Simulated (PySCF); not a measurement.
Choosing a molecule for a target property.

All species are isolated and taken at one optimised geometry, non-relativistic unless stated; the electronic structure was computed with PySCF and density fitting.

The conformers computed, where there is a choice (atom-mapped SMILES and torsion angles):
- `[PH2:1][SiH:2]([PH2:3])[Br:4]`: H–P1–Si2–P3 44°, H–P1–Si2–P3 -50°, H–P3–Si2–P1 165°, H–P3–Si2–P1 71°
- `[CH3:1][O:2][B:3]([O:4][CH3:5])[c:6]1[cH:7][cH:8][o:9][cH:10]1`: C1–O2–B3–O4 180°, O2–B3–O4–C5 0°, O2–B3–C6–C7 -178°

The conformers of `CCCCOC(=O)CC` aren't listed.

Question: Wanted: static isotropic polarisability between 47 au and 80 au (CAM-B3LYP/def2-SVPD) and lowest singlet excitation above 6.6 eV (TDDFT CAM-B3LYP/def2-SVPD), at PBE0-D3(BJ)/def2-SVP geometries. Which candidate meets both?
A. `C1(CC1)=C`
B. `[C]=C=C=C=C=C=C=C=C=C=[C]` [singlet]
C. `[H][Si]([H])(N)N`
D. `P[SiH](P)Br`
E. `[H]B([H])C(F)(F)F`

Answer: A. Computed values:
```csv
species,static isotropic polarisability,lowest singlet excitation
[H]B([H])C(F)(F)F,30.4 au,5.75 eV
[H][Si]([H])(N)N,45.4 au,6.57 eV
C1(CC1)=C,48.9 au,6.71 eV
P[SiH](P)Br,105.0 au,5.90 eV
[C]=C=C=C=C=C=C=C=C=C=[C] [singlet],317.9 au,0.82 eV
```

Question: Wanted: lowest triplet excitation (Tamm–Dancoff) between 2 eV and 4.5 eV (TDA CAM-B3LYP/def2-SVPD) and HOMO energy above -9 eV (CAM-B3LYP/def2-SVPD), at PBE0-D3(BJ)/def2-SVP geometries. Which candidate meets both?
A. `COB(OC)c1ccoc1`
B. `CCCCOC(=O)CC`
C. `P[SiH](P)Br`
D. `[C]=C=C=C=C=C=C=C=C=C=[C]` [singlet]

Answer: A. Computed values:
```csv
species,lowest triplet excitation (Tamm–Dancoff),HOMO energy
[C]=C=C=C=C=C=C=C=C=C=[C] [singlet],0.88 eV,-8.61 eV
COB(OC)c1ccoc1,3.95 eV,-8.02 eV
P[SiH](P)Br,5.04 eV,-8.75 eV
CCCCOC(=O)CC,5.48 eV,-9.47 eV
```

Question: Wanted: smallest rotational constant below 0.4 GHz (PBE0-D3(BJ)/def2-SVP) and electronic spatial extent ⟨r²⟩ about the centre of nuclear charge above 1000 bohr² (CAM-B3LYP/def2-SVPD), at PBE0-D3(BJ)/def2-SVP geometries. Which candidate meets both?
A. `[C]=C=C=C=C=C=C=C=C=C=[C]` [singlet]
B. `C(F)(F)(F)B`
C. `COB(OC)C1=COC=C1`
D. `P[SiH](P)Br`
E. `C=C1CC1`

Answer: A. Computed values:
| species | smallest rotational constant | electronic spatial extent ⟨r²⟩ about the centre of nuclear charge |
| --- | --- | --- |
| [C]=C=C=C=C=C=C=C=C=C=[C] [singlet] | 0.232 GHz | 4079 bohr² |
| COB(OC)C1=COC=C1 | 0.660 GHz | 1677 bohr² |
| P[SiH](P)Br | 0.832 GHz | 1260 bohr² |
| C(F)(F)(F)B | 5.105 GHz | 323 bohr² |
| C=C1CC1 | 5.462 GHz | 276 bohr² |

Wall time of the runs: PBE0-D3(BJ)/def2-SVP geometry optimisation (5 runs, 7 to 19 atoms), 8 s to 4.4 min each; TDDFT CAM-B3LYP/def2-SVPD (7 runs, 7 to 23 atoms), 5.4 s to 9.7 min each. They ran on one thread of AMD EPYC 7R43 or Arm Neoverse V2 (where recorded). This isn't a like-for-like benchmark. Some hosts were shared with other jobs.
